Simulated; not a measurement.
`N[SiH](N)O[SiH3]` + CH₃NH₂ → `CN[SiH](N)N` + `O[SiH3]`  (ligand exchange at the Si–O bond)

Program: an electronic-structure code. Geometries: PBE0-D4/def2-TZVP. ΔE: electronic, gas phase. CBS: MP2 limit from def2 TZ/QZ plus the TZ coupled-cluster correction, frozen cores. Functionals use def2-TZVPP. One conformer a species, not always the lowest.

```
             level  ΔE (kJ/mol)
            PBE-D4         60.8
           PBE0-D4         64.5
           ωB97X-V         68.0
               PBE         60.6
            r2SCAN         68.7
   CCSD/def2-TZVPP         70.5
CCSD(T)/def2-TZVPP         68.5
     HF/def2-QZVPP         84.0
```

Task: What does CCSD(T)/CBS give? (Estimate.)

Result: Computed: +68.7 kJ/mol. The listed levels differ from it by -7.9, -4.2, -0.7, -8.1, 0.0, 1.8, -0.2, 15.3 kJ/mol.

Largest T1 diagnostic among the species: 0.011.

From PBE to PBE0 (25 % exact exchange), in def2-TZVPP and without D4, ΔE moves by +3.5 kJ/mol. In def2-TZVPP, CCSD(T) changes the Hartree–Fock value by −14.1 kJ/mol (the triples alone add −2.0 kJ/mol) and MP2 changes it by −16.0 kJ/mol.

CCSD(T)/CBS has its own doubt, a few kJ/mol and more with outer-core shells, so smaller differences from it don't rank the levels.

Wall-clock times of runs on species here (6 to 14 atoms): PBE0-D4/def2-TZVPP single point (4 runs), 1 to 3.5 s each on 2 to 4 threads, plus one NVIDIA H100 GPU for one of the runs; PBE0-D4/def2-TZVP vibrational analysis (2 runs), 22 to 25 s each on 2 threads. They ran on AMD EPYC 7R13 or Arm Neoverse V1 (where recorded). Some hosts and some GPUs were shared, and the program was a development build.
